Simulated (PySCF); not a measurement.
These are PBE0-D4/def2-TZVP // PBE0-D4/def2-SVP run with PySCF 2.14.0 values and carry that method's errors. All species are isolated molecules in the gas phase. One relaxed conformer stands for a flexible species; it need not be the lowest. Delta-SCF ions had no search for a lower state. Excitations are Tamm–Dancoff values on a coarser integration grid. The basis has no diffuse functions, so Rydberg states are missing or too high.

Reference species: [In(F)3(H2O)] (neutral, multiplicity 1).

- HOMO = -10.55 eV
- vertical ionisation energy (Delta-SCF) = 12.82 eV
- T1 excitation (TDA) = 5.84 eV

Changed species: [In(F)3(N(CH3)3)] (adduct with N(CH3)3; the reference has adduct with H2O).

**Question.** Give the shifts of the HOMO, vertical ionisation energy (Delta-SCF) and T1 excitation (TDA).

**Answer.** the HOMO increases by 1.65 eV, to -8.90 eV; the vertical ionisation energy (Delta-SCF) falls by 2.07 eV, to 10.75 eV; the T1 excitation (TDA) drops by 0.30 eV, to 5.54 eV.
